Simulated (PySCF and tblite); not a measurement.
The numbers below are computed, except where a source is named.
C6H5ClO, numbered as in [CH2:1]=[C:2]1[CH:3]=[C:4]([OH:5])[C:6]([Cl:7])=[CH:8]1.

Conformers came from 60 starts (ETKDG and KDG, MMFF94s, GFN2-xTB); geometries are GFN2-xTB. Free energies are PBE0-D3(BJ)/def2-SVP (IEF-PCM, benzene) single points with GFN2-xTB rigid-rotor and vibrational terms (modes under about 100 cm⁻¹ blended into free rotors). Symmetry numbers and mirror images are counted. Conformers within 2.5 kcal/mol (GFN2-xTB free energy) were kept, 4 at most. GIAO shieldings: KT3/pcSseg-1 (IEF-PCM, benzene). Shifts are against TMS (¹H), TMS (¹³C) at the same level. Programs: PySCF with density fitting and tblite.

Torsions listed: C3–C4–O5–H5. The 5-ring runs over atoms 2–3–4–6–8.

```
conformer              shape  symmetry  E(GFN2) kcal/mol  E(DFT) kcal/mol
        1  5-ring flat; 180°        Cs              0.00             0.00
        2    5-ring flat; 0°        Cs              1.62             1.24
```

Question: How much do the weights at 298.15 K and the averaged shift of C4 depend on how the conformers are weighted?

Answer: 
```csv
weighting,1 (%),2 (%),δ (ppm),rms dipole (D)
"DFT energy with thermal terms, symmetry and mirror images (full scheme)",90,10,151.4,1.44
DFT energy with symmetry and mirror images,89,11,151.4,1.45
bare DFT energy,89,11,151.4,1.45
GFN2-xTB energy with symmetry and mirror images,94,6,151.2,1.33
GFN2-xTB free energy,94,6,151.2,1.32
leading conformer alone,100,0,151.0,1.17
equal weights,50,50,152.6,2.18
```

The largest departure from the full scheme, 1.2 ppm, comes with: equal weights.

Cost: the run behind this (13 atoms in its input) needed 42 s (wall time) on one thread of Arm Neoverse V2. The host was shared with other jobs, which can slow a run.
